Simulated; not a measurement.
Program: an electronic-structure code. Geometries: PBE0-D4/def2-TZVP. ΔE: electronic, gas phase. CBS: MP2 limit from def2 TZ/QZ plus the TZ coupled-cluster correction, frozen cores. DFT in def2-TZVPP. Each species was taken in one conformer, which may not be the lowest.

Reaction (substitution at a C–O bond): `FC(F)OC(F)(F)F` + `FC(F)(F)S` → `FC(F)(F)SC(F)(F)F` + `OC(F)F`

```
            species  B2PLYP energy (Eh)
   `FC(F)OC(F)(F)F`          -651.18308
        `FC(F)(F)S`          -736.27526
`FC(F)(F)SC(F)(F)F`         -1073.27086
           `OC(F)F`          -314.18240
```

Question: Work out ΔE.

Answer: ΔE = (-1073.27086) + (-314.18240) − (-651.18308) − (-736.27526) = 0.00508 Eh = +13.3 kJ/mol. CCSD(T)/CBS gives +12.2 kJ/mol.

Largest T1 diagnostic among the species: 0.013.

In def2-TZVPP, CCSD(T) changes the Hartree–Fock value by −20.6 kJ/mol (the triples alone add −3.9 kJ/mol) and MP2 changes it by −25.5 kJ/mol. From PBE to PBE0 (25 % exact exchange), in def2-TZVPP and without D4, ΔE moves by +10.8 kJ/mol.

Wall times of runs on species here: PBE0-D4/def2-TZVP vibrational analysis (3 runs), 39 s to 2.6 min each. They ran on 2 threads of AMD EPYC 7R13 (where recorded), plus one NVIDIA H100 GPU for one of the runs. Some shared hosts and GPUs; development build.
